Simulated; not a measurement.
**Predicting a hybrid from its neighbours: C2H3AlF2**

The species is C2H3AlF2 (8 atoms), meant as a singlet with charge 0. As SMILES, `C=[CH][Al]([F])[F]`. The shape is that of a PBE0-D4/def2-TZVP optimisation.

The vertical energy of the triplet above the singlet y, in eV, basis def2-SVP; a is the functional's share of exact exchange. Programs: an electronic-structure code.

| functional | program | a | y (eV) |
| --- | --- | --- | --- |
| PBE | unnamed code | 0 | 4.26 |
| BLYP | unnamed code | 0 | 4.32 |
| B3LYP | unnamed code | 0.2 | 4.21 |
| PBE0 | unnamed code | 0.25 | 4.08 |
| r2SCAN0 | unnamed code | 0.25 | ? |
| BHLYP | unnamed code | 0.5 | 3.99 |

Task: Fit y = c + s·a to the known rows and predict r2SCAN0.

Result: 
1. Means of the 5 rows: a = 0.1900, y = 4.172.
2. Σ(Δa)² = 0.172, Σ(Δa·Δy) = -0.1064, so the slope is -0.1064/0.172 = -0.6186.
3. Intercept: 4.172 − (-0.6186) × 0.1900 = 4.290. The largest residual of the fit is 0.055.
4. r2SCAN0: 4.290 + (-0.6186) × 0.25 = 4.14 eV.

The run gave 3.83 eV, so the prediction is off by +0.31 eV, more than the scatter of the fit. Exact exchange favours the state with more unpaired electrons. The rows mix families of semi-local functionals, which the line can't see.

Run times: 12 timed runs behind this (inputs of 8 atoms) took 2.3 to 9.9 s of wall time each (median 4.8 s), on one thread of AMD EPYC 9R45 (Zen 5). Launch command of the longest: `dft run input.yaml --threads 1 --pin off --max-ram 3480MiB --events-out events.jsonl --progress --plain --runs-dir runs`. The hosts were shared with other jobs. The program was a development build.
